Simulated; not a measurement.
All-electron atom: Hg+ in [Xe] 4f14 5d10 6s1.

Method: Dirac Kohn-Sham, exchange-only LDA, spin-unpolarised, spherical densities, point nucleus; computed with a radial shooting solver on a logarithmic mesh with Libxc functionals.

Energy parts (hartree):
total: -19642.6141
kinetic: 22672.7903
electron-nucleus: -49565.0004
Hartree: 7603.7446
exchange: -354.1486

Orbitals (lengths in bohr, moments of r in powers of bohr; <r^-3> diverges for s and p1/2):
orbital	occ.	eigenvalue (hartree)	<r^2>	<r^4>	<r^-3>
1s1/2	2	-3049.763	0.0003811	3.999e-07	-
2s1/2	2	-540.3267	0.005743	0.00005795	-
2p1/2	2	-518.5003	0.004056	0.00003434	-
2p3/2	4	-446.9883	0.005242	0.00005390	21420
3s1/2	2	-128.3950	0.03729	0.002105	-
3p1/2	2	-118.5591	0.03395	0.001830	-
3p3/2	4	-102.7231	0.04035	0.002551	5003
3d3/2	4	-86.41121	0.03088	0.001685	875.9
3d5/2	6	-83.01618	0.03262	0.001861	722.7
4s1/2	2	-28.41314	0.1802	0.04697	-
4p1/2	2	-24.20050	0.1835	0.04992	-
4p3/2	4	-20.36774	0.2159	0.06898	1214
4d3/2	4	-13.47691	0.2267	0.08151	191.3
4d5/2	6	-12.76257	0.2382	0.08985	154.2
4f5/2	6	-3.88489	0.2777	0.1558	32.69
4f7/2	8	-3.73080	0.2856	0.1651	31.03
5s1/2	2	-4.62289	0.9126	1.210	-
5p1/2	2	-3.22838	1.066	1.710	-
5p3/2	4	-2.55029	1.295	2.547	210.4
5d3/2	4	-0.69048	2.467	11.31	19.14
5d5/2	6	-0.62165	2.699	13.73	14.73
5f5/2	0	-0.03210	324.2	158900	0.0005761
5f7/2	0	-0.03210	324.2	158900	0.0005755
6s1/2	1	-0.51179	7.236	81.97	-
6p1/2	0	-0.28111	11.90	234.6	-
6p3/2	0	-0.23759	14.93	366.6	13.15
6d3/2	0	-0.07017	71.01	8760	0.3715
6d5/2	0	-0.06879	74.70	9616	0.3108
7s1/2	0	-0.11532	55.09	4564	-

The highest occupied level is 6s1/2 at -13.927 eV. For comparison, the ionisation energy in NIST's Atomic Spectra Database is 18.757 eV (measured). In exact Kohn-Sham theory the highest level is minus the ionisation energy, but local and semilocal functionals leave it too shallow, through self-interaction and a potential that decays too fast; potentials with the right tail come closer. Summed over all electrons, <r^2> = 50.97 bohr^2, which gives a Langevin (diamagnetic) susceptibility term of -40.4 x 10^-6 cm^3/mol. The density falls to 0.001 e/bohr^3 at r = 3.92 bohr.

Beside tabulated values, note that spin-unpolarised runs miss the spin-polarisation part of the exchange energy of open shells.

Timing: the run behind this needed 0.2 s of wall time on one thread (processor not recorded).
